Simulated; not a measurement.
A set of 12 reactions (ligand exchange), with CCSD(T)/CBS values in kJ/mol:

| reaction | ΔE |
| --- | --- |
| `CC/C=C/[SiH3]` + `N[SiH](Cl)Cl` → `[SiH3]N[SiH](Cl)Cl` + `C=CCC` | -51.7 |
| `C=N[SiH]([SiH3])Cl` + `NC(N)=O` → `NC(=O)N[SiH3]` + `C=N[SiH2]Cl` | -54.4 |
| `OB(F)Br` + `C=N` → `C=NB(O)F` + HBr | 14.8 |
| `C[CH2][Sn][F]` + `CNC` → `C[N](C)[Sn][F]` + `CC` | -101.8 |
| `OB(F)Br` + CH₃OH → `COB(F)Br` + H₂O | -8.5 |
| `C=C[CH2][AlH][Cl]` + NH₃ → `[NH2][AlH][Cl]` + `C=CC` | -94.3 |
| `[CH3][AlH][SnH2][SiH3]` + `CBN` → `CB[NH][AlH][CH3]` + `[SiH3][SnH3]` | -29.0 |
| `C[O][In]([F])[F]` + CH₃SH → `C[S][In]([F])[F]` + CH₃OH | -75.4 |
| `C=C(F)[SiH2][SeH]` + NH₃ → `C=C(F)[SiH2]N` + H₂Se | 14.0 |
| `C[CH2][GeH]([OH])[OH]` + HCl → `[OH][GeH]([OH])[Cl]` + `CC` | -91.5 |
| `C[S][Cd][F]` + HBr → `[F][Cd][Br]` + CH₃SH | -59.6 |
| `NC(O)(O)[SiH2]F` + `CO[SiH2]N` → `CO[SiH2]N[SiH2]F` + `NC(O)O` | -108.4 |

Program: an electronic-structure code. Geometries: PBE0-D4/def2-TZVP. ΔE: electronic, gas phase. CCSD(T)/CBS is the MP2 limit (def2-TZVPP, def2-QZVPP) plus CCSD(T) − MP2 in def2-TZVPP, frozen cores. This one scheme is used for every species. DFT in def2-TZVPP. B3LYP here is the variant with VWN-RPA as its local correlation; programs differ in this. Elements past krypton have def2 core potentials. For Br, Cd, Ge, In, Se, Sn outer-core shells are correlated without core-valence functions, which leaves a few kJ/mol of doubt a bond. Scalar relativity is left out up to krypton. Each species was taken in one conformer, which may not be the lowest.

**Question.** Give the mean, mean absolute and largest difference (level minus CCSD(T)/CBS, kJ/mol) for: PBE-D4, PBE0-D4, B3LYP-D4, ωB97M-V, B2PLYP, r2SCAN, HF/def2-TZVPP, MP2/def2-TZVPP, SCS-MP2/def2-TZVPP, CCSD(T)/def2-TZVPP, MP2/def2-QZVPP, SCS-MP2/def2-QZVPP, HF/CBS(def2), MP2/CBS(def2). (Best estimate.)

**Answer.** Computed: 
```
             level   mean  mean absolute  largest
            PBE-D4    6.9            9.3     23.4
           PBE0-D4    3.9            7.3     16.9
          B3LYP-D4   -1.3            4.5     -9.5
           ωB97M-V   -0.6            4.2     -7.7
            B2PLYP   -2.5            4.0    -11.2
            r2SCAN    1.0            5.0    -13.4
     HF/def2-TZVPP  -11.0           15.6    -31.4
    MP2/def2-TZVPP   -0.9            3.3      7.4
SCS-MP2/def2-TZVPP   -2.7            4.4     -9.2
CCSD(T)/def2-TZVPP   -0.4            2.0     -5.9
    MP2/def2-QZVPP   -0.9            3.2     -7.2
SCS-MP2/def2-QZVPP   -2.8            3.8     -9.4
      HF/CBS(def2)  -11.8           16.4    -32.1
     MP2/CBS(def2)   -0.5            3.2     -6.5
```

The largest T1 diagnostic in the set is 0.017, for `C[N](C)[Sn][F]` (customary mark 0.02).

CCSD(T)/CBS is a level of theory with its own doubt, and the functionals carry their triple-zeta basis error, so these figures describe this set and don't rank the functionals.

Wall times of runs on species here (2 to 15 atoms): PBE-D4/def2-TZVPP single point (42 runs), 0.25 to 7 s each on 2 to 4 threads, plus one NVIDIA H100 GPU for 2 of the runs; B3LYP-D4/def2-TZVPP single point (42 runs), 0.25 to 13 s each on 2 to 4 threads, plus one NVIDIA H100 GPU for 2 of the runs; wB97M-V/def2-TZVPP single point (42 runs), 0.55 to 25 s each on 2 to 4 threads, plus one NVIDIA H100 GPU for 2 of the runs; CCSD(T)/def2-QZVPP single point (11 runs), 0.95 s to 4.8 min each on 2 to 4 threads, plus one NVIDIA H100 GPU for 2 of the runs; PBE0-D4/def2-TZVP relaxation (42 runs), 0.65 s to 1.8 min each on 2 to 4 threads, plus one NVIDIA H100 GPU for 3 of the runs; PBE0-D4/def2-TZVP vibrational analysis (32 runs), 0.8 s to 3.2 min each on 2 to 4 threads. They ran on various AMD EPYC, Arm Neoverse and Intel Xeon processors (where recorded). Some hosts and some GPUs were shared with other jobs. The program was a development build.
